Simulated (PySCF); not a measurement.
**C3H11B2N: core ionisation energies**

Species: C3H11B2N.
Z-matrix (Å and degrees, PBE0-D3(BJ)/def2-SVP geometry), rows numbered from 1:
```
B 
C   1  1.5406
B   2  1.5972  1   99.21
N   3  1.3992  2  123.50  1   -83.20
C   4  1.4452  3  121.95  2  -178.64
C   4  1.4442  3  125.03  2    -0.62
H   1  1.2119  2  121.20  3   -81.14
H   1  1.2132  2  120.91  3    93.92
H   2  1.1004  1  114.39  3  -117.89
H   2  1.0996  1  113.56  3   112.48
H   3  1.2113  2  119.87  1    94.94
H   5  1.1046  4  111.07  3  -121.14
H   5  1.0966  4  110.03  3    -0.83
H   5  1.1049  4  111.08  3   119.47
H   6  1.1048  4  110.91  3  -118.55
H   6  1.1040  4  110.89  3   122.21
H   6  1.0960  4  110.98  3     2.21
```

Method: delta-SCF UKS SCAN, pcX-2 on the ionised atom, pcseg-1 elsewhere, spin-free X2C in PySCF 2.14.0. These are vertical core ionisation energies against the vacuum level, from separate self-consistent calculations with and without the core hole.

Question: What binding energy does each computed site have?

Answer: 
| atom(s) | bonded to | level | binding energy (eV) | above the level's lowest (eV) | count |
| --- | --- | --- | --- | --- | --- |
| C2 | 2 H and 2 B | C 1s | 289.43 | 0.00 | 1 |
| B3 | N, C and H | B 1s | 195.08 | 0.00 | 1 |
| N4 | 2 C and B | N 1s | 405.06 | 0.00 | 1 |
| C5/C6 | N and 3 H | C 1s | 291.68 | +2.25 | 2 |

Lowest listed C 1s: C2, bonded to 2 H and 2 B. Highest, 2.25 eV above it: C5/C6, bonded to N and 3 H. Summing the Pauling electronegativity differences to the bonded atoms, each weighted by its formal bond order, gives -1.72 for the lowest site and -0.56 for the highest.

Question: Which photon energy gives electrons from N 1s of N4 a kinetic energy of 150 eV, and what is their de Broglie wavelength?

Answer: hν = 405.06 + 150 = 555.06 eV, recoil neglected; λ = 12.264 Å/√(E/eV) = 1.00 Å.

Topologically equivalent atoms share the value of their first member; where this conformer doesn't relate them by symmetry, their own values could differ. The list is incomplete; no value stands for B 1s of B1 (hole states with ⟨S²⟩ of 1 or more are left out). The unrestricted hole states depart most from a pure doublet (⟨S²⟩ = 0.75; over 0.85 named) for B 1s of B3 (0.88), which makes this value less certain. The structure is a single PBE0-D3(BJ)/def2-SVP conformer in the gas phase; no vibrational or solvent corrections.

The run took 46 s on an Arm Neoverse V1 with one thread (shared host), and the process peaked at 0.67 GiB of memory.
